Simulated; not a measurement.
Problem. Isoelectronic series with 10 electrons, all held in the configuration [Ne], which need not be the ground one along the series. All-electron calculation, scalar-relativistic Kohn-Sham, SCAN, spin-polarised, spherical densities, finite nucleus; meta-GGA in the generalised Kohn-Sham scheme; Fermi nuclear charge, rms radius of each element as measured or else 0.836 A^(1/3) + 0.57 fm. Program: a radial shooting solver on a logarithmic mesh with Libxc functionals. Total energies (hartree) and orbital eigenvalues (eV):

| ion | E (hartree) | 2p | 2s | 1s |
|---|---|---|---|---|
| Lu61+ | -10093.1779 | -14452.01 | -15708.51 | -68532.53 |
| W64+ | -11059.0055 | -15887.68 | -17353.24 | -75218.82 |
| Ir67+ | -12079.6146 | -17398.41 | -19106.61 | -82305.82 |
| Hg70+ | -13157.3197 | -18985.52 | -20975.03 | -89813.68 |
| Rn76+ | -15494.5061 | -22394.61 | -25086.74 | -106183.7 |
| Ac79+ | -16760.5960 | -24219.61 | -27348.56 | -115105.6 |
| U82+ | -18095.5314 | -26127.12 | -29759.85 | -124550.8 |
| Am85+ | -19504.6667 | -28118.84 | -32335.32 | -134570.4 |
| Cf88+ | -20993.1409 | -30196.57 | -35090.22 | -145211.4 |
| Md91+ | -22565.0667 | -32362.30 | -38038.52 | -156508.4 |
| Rf94+ | -24227.2041 | -34618.03 | -41200.70 | -168524.2 |
| Bh97+ | -25987.6114 | -36965.89 | -44601.49 | -181334.1 |
| Ds100+ | -27853.1104 | -39408.17 | -48264.20 | -194998.2 |
| Lv106+ | -31945.7730 | -44585.42 | -56521.33 | -225326.7 |

Estimate the row of Bi73+.

Solution. E (hartree) -14294.7399; 2p -20650.43; 2s -22965.82; 1s -97765.47.

Cost: 15 timed runs behind this took 0.15 to 0.23 s of wall time each (median 0.16 s), on one thread (processor not recorded).
